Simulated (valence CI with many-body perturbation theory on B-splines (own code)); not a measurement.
**E1 line list for Hs XCVI**

Computed by relativistic CI+MBPT: three valence electrons over a frozen Dirac-Fock core [Ne], a basis of 11 s, 11 p, 9 d, 7 f, 5 g, 2 h, 1 i functions for each j, with the one-electron correlation potential Σ1, the two-electron term Σ2, the three-electron term Σ3, Breit, model QED; selected CI, second order for the rest (own B-spline code, finite nucleus).

The last digits are not significant, and no measured levels were compared; by estimate large intervals hold to a few tenths of a per cent, small ones and those within an open d or f shell to about a per cent.

Lines 201 to 245 of 245 in falling wavelength, among levels below 6649.4 eV, chosen from the strongest by gf and those to the six lowest levels. Wavelengths and rates use the calculated energies. Electric multipoles are in the length gauge, E1 and E2 with the static RPA response of the core. Weak lines are less certain than strong ones. Lines between different terms over intervals too small for the method are left out, as are lines whose strength nearly cancels. The highest levels of a list are the least certain.

Levels are named by their leading jj configuration (3d3/2^4 stands for four electrons in 3d with j = 3/2), which in mixed levels can hold well under half, so a name can repeat and another be missing. Letters in brackets count levels of one name in rising energy.

| λ vac (nm) | Upper | Lower | A (s⁻¹) | S (a.u.) |
| --- | --- | --- | --- | --- |
| 0.3766 | (3s 3p1/2 3d5/2) J=3/2 | (3s 3p1/2^2) J=1/2 | 1.85e+12 | 1.95e-04 |
| 0.3765 | (3s 3p3/2 3d5/2) J=3/2 [a] | (3s 3p1/2 3p3/2) J=5/2 | 9.25e+09 | 9.74e-07 |
| 0.3754 | (3s 3p3/2 3d5/2) J=5/2 [a] | (3s 3p1/2 3p3/2) J=3/2 [a] | 5.22e+09 | 8.17e-07 |
| 0.3749 | (3s 3p3/2 3d5/2) J=1/2 | (3s 3p1/2 3p3/2) J=3/2 [b] | 4.36e+11 | 2.27e-05 |
| 0.3736 | (3s 3p3/2 3d5/2) J=7/2 [b] | (3s 3p1/2 3p3/2) J=5/2 | 5.73e+11 | 1.18e-04 |
| 0.3730 | (3s 3p3/2 3d5/2) J=3/2 [a] | (3s 3p1/2 3p3/2) J=3/2 [a] | 2.67e+11 | 2.73e-05 |
| 0.3724 | (3s 3p3/2 3d5/2) J=5/2 [b] | (3s 3p1/2 3p3/2) J=3/2 [b] | 4.05e+11 | 6.20e-05 |
| 0.3703 | (3s 3p3/2 3d5/2) J=3/2 [b] | (3s 3p1/2 3p3/2) J=5/2 | 3.85e+11 | 3.86e-05 |
| 0.3700 | (3s 3p3/2 3d5/2) J=5/2 [b] | (3s 3p1/2 3p3/2) J=5/2 | 1.43e+11 | 2.14e-05 |
| 0.3669 | (3s 3p3/2 3d5/2) J=3/2 [b] | (3s 3p1/2 3p3/2) J=3/2 [a] | 9.47e+09 | 9.24e-07 |
| 0.3666 | (3s 3p3/2 3d5/2) J=5/2 [b] | (3s 3p1/2 3p3/2) J=3/2 [a] | 9.55e+10 | 1.39e-05 |
| 0.3657 | (3p1/2 3p3/2 3d3/2) J=5/2 [a] | (3s^2 3p3/2) J=3/2 | 1.75e+10 | 2.53e-06 |
| 0.3625 | (3p1/2 3d3/2^2) J=5/2 | (3s 3p1/2 3p3/2) J=3/2 [b] | 5.97e+10 | 8.43e-06 |
| 0.3602 | (3p1/2 3d3/2^2) J=5/2 | (3s 3p1/2 3p3/2) J=5/2 | 1.34e+10 | 1.86e-06 |
| 0.3602 | (3p1/2^2 3d3/2) J=3/2 | (3s^2 3p1/2) J=1/2 | 3.08e+10 | 2.84e-06 |
| 0.3595 | (3s 3d3/2^2) J=3/2 | (3s^2 3p3/2) J=3/2 | 5.58e+09 | 5.12e-07 |
| 0.3588 | (3p1/2 3p3/2 3d3/2) J=5/2 [b] | (3s^2 3p3/2) J=3/2 | 7.31e+10 | 1.00e-05 |
| 0.3580 | (3p1/2 3p3/2 3d3/2) J=1/2 [b] | (3s^2 3p3/2) J=3/2 | 1.44e+10 | 6.51e-07 |
| 0.3570 | (3p1/2 3d3/2^2) J=5/2 | (3s 3p1/2 3p3/2) J=3/2 [a] | 8.90e+09 | 1.20e-06 |
| 0.3553 | (3p1/2 3p3/2 3d3/2) J=3/2 [b] | (3s^2 3p3/2) J=3/2 | 1.73e+10 | 1.53e-06 |
| 0.3546 | (3p1/2 3d3/2^2) J=1/2 | (3s 3p1/2 3p3/2) J=3/2 [b] | 8.24e+09 | 3.63e-07 |
| 0.3543 | (3p1/2 3d3/2^2) J=3/2 | (3s 3p1/2 3p3/2) J=3/2 [b] | 4.16e+10 | 3.65e-06 |
| 0.3530 | (3s 3d3/2^2) J=5/2 | (3s^2 3p3/2) J=3/2 | 2.45e+10 | 3.19e-06 |
| 0.3521 | (3p1/2 3d3/2^2) J=3/2 | (3s 3p1/2 3p3/2) J=5/2 | 1.16e+09 | 1.00e-07 |
| 0.3490 | (3p1/2 3d3/2^2) J=3/2 | (3s 3p1/2 3p3/2) J=3/2 [a] | 2.02e+09 | 1.70e-07 |
| 0.3183 | (3p1/2 3p3/2 3d5/2) J=5/2 [a] | (3s^2 3p3/2) J=3/2 | 1.03e+09 | 9.83e-08 |
| 0.3155 | (3s 3d3/2 3d5/2) J=5/2 [a] | (3s^2 3p3/2) J=3/2 | 1.40e+09 | 1.30e-07 |
| 0.3154 | (3p1/2 3p3/2 3d5/2) J=1/2 | (3s^2 3p3/2) J=3/2 | 5.20e+09 | 1.61e-07 |
| 0.3117 | (3s 3d3/2 3d5/2) J=5/2 [b] | (3s^2 3p3/2) J=3/2 | 6.35e+09 | 5.70e-07 |
| 0.3107 | (3s 3d3/2 3d5/2) J=3/2 [b] | (3s^2 3p3/2) J=3/2 | 5.65e+09 | 3.34e-07 |
| 0.3096 | (3s 3d3/2 3d5/2) J=1/2 | (3s^2 3p3/2) J=3/2 | 2.36e+10 | 6.92e-07 |
| 0.2370 | (3p1/2 3p3/2^2) J=3/2 | (3s 3p1/2^2) J=1/2 | 2.19e+09 | 5.76e-08 |
| 0.2361 | (3s 3p3/2 3d3/2) J=3/2 [a] | (3s 3p1/2^2) J=1/2 | 9.97e+09 | 2.59e-07 |
| 0.2356 | (3p1/2 3p3/2^2) J=1/2 | (3s 3p1/2^2) J=1/2 | 4.11e+10 | 5.31e-07 |
| 0.2353 | (3s 3p3/2^2) J=1/2 | (3s^2 3p1/2) J=1/2 | 4.32e+10 | 5.55e-07 |
| 0.2348 | (3s 3p3/2^2) J=3/2 | (3s^2 3p1/2) J=1/2 | 1.66e+10 | 4.24e-07 |
| 0.2335 | (3s 3p3/2 3d3/2) J=3/2 [b] | (3s 3p1/2^2) J=1/2 | 5.16e+09 | 1.30e-07 |
| 0.2320 | (3s 3p3/2 3d3/2) J=1/2 [b] | (3s 3p1/2^2) J=1/2 | 4.43e+09 | 5.46e-08 |
| 0.2149 | (3s 3p3/2 3d5/2) J=1/2 | (3s 3p1/2^2) J=1/2 | 1.08e+10 | 1.06e-07 |
| 0.2142 | (3s 3p3/2 3d5/2) J=3/2 [b] | (3s 3p1/2^2) J=1/2 | 6.60e+09 | 1.28e-07 |
| 0.1939 | (3p1/2 3p3/2 3d5/2) J=1/2 | (3s^2 3p1/2) J=1/2 | 1.03e+10 | 7.44e-08 |
| 0.1936 | (3s 3d3/2 3d5/2) J=3/2 [a] | (3s^2 3p1/2) J=1/2 | 7.85e+09 | 1.12e-07 |
| 0.1936 | (3p1/2 3p3/2 3d5/2) J=3/2 [b] | (3s^2 3p1/2) J=1/2 | 1.53e+10 | 2.19e-07 |
| 0.1921 | (3s 3d3/2 3d5/2) J=3/2 [b] | (3s^2 3p1/2) J=1/2 | 7.41e+10 | 1.04e-06 |
| 0.1917 | (3s 3d3/2 3d5/2) J=1/2 | (3s^2 3p1/2) J=1/2 | 8.31e+10 | 5.78e-07 |

The calculation behind this needed 98 s on one thread of Arm Neoverse V2. The host was shared, so the time is rough.
